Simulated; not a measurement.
Consider the formal exchange of groups at the In–Si bond: `FC[SiH2][InH2]` + `BC1=CC1` → `[InH2][BH]C1=CC1` + `FC[SiH3]`.

Gas-phase electronic energies from the program, PBE0-D4/def2-TZVP geometries. CCSD(T)/CBS is the MP2 limit (def2-TZVPP, def2-QZVPP) plus CCSD(T) − MP2 in def2-TZVPP, frozen cores. Functionals use def2-TZVPP. B3LYP here is the variant with VWN-RPA as its local correlation; programs differ in this. HSE06 is defined as in plane-wave codes. Elements past krypton have def2 core potentials. For In outer-core shells are correlated without core-valence functions, which leaves a few kJ/mol of doubt a bond. One conformer a species, not always the lowest.

| level | ΔE (kcal/mol) | difference from CCSD(T)/CBS |
| --- | --- | --- |
| LDA (SPW92) | 7.8 | 1.0 |
| PBE-D4 | 7.6 | 0.8 |
| BLYP-D4 | 7.2 | 0.4 |
| r2SCAN-D4 | 7.8 | 1.0 |
| r2SCANh-D4 | 7.8 | 1.0 |
| r2SCAN0-D4 | 7.7 | 0.9 |
| HSE06-D4 | 7.5 | 0.7 |
| PBE0 | 7.6 | 0.8 |
| B3LYP | 7.5 | 0.7 |
| LC-ωPBE | 7.8 | 1.0 |
| MP2/def2-SVP | 7.4 | 0.6 |
| MP2/def2-TZVPP | 4.8 | -2.0 |
| CCSD(T)/def2-TZVPP | 6.4 | -0.4 |
| HF/def2-QZVPP | 7.3 | 0.5 |
| MP2/def2-QZVPP | 5.0 | -1.8 |
| SCS-MP2/def2-QZVPP | 5.4 | -1.4 |
| CCSD(T)/CBS | 6.8 | 0 |

Largest T1 diagnostic among the species: 0.014.

Leaving LDA and LC-ωPBE aside and taking each functional with its dispersion term where it has one, the values, not all of them listed here, spread over 1.7 kcal/mol, from PBE-QIDH to B97M-V. At CCSD(T), def2-SVP lies +1.6 kcal/mol from the extrapolated value and def2-TZVPP −0.4 kcal/mol.

CCSD(T)/CBS has its own doubt, a few kJ/mol and more with outer-core shells, so smaller differences from it don't rank the levels.

Wall-clock times of runs on species here (8 to 11 atoms): BLYP-D4/def2-TZVPP single point (4 runs), 1.3 to 2.8 s each; CCSD(T)/def2-SVP single point (4 runs), 1.2 to 8 s each; B97M-V/def2-TZVPP single point (4 runs), 3.8 to 12 s each; PBE0-D4/def2-TZVP vibrational analysis (4 runs), 55 s to 3 min each. They ran on 2 to 4 threads of Arm Neoverse V2 or Intel Xeon Platinum 8581C. The hosts were shared with other jobs. The program was a development build.
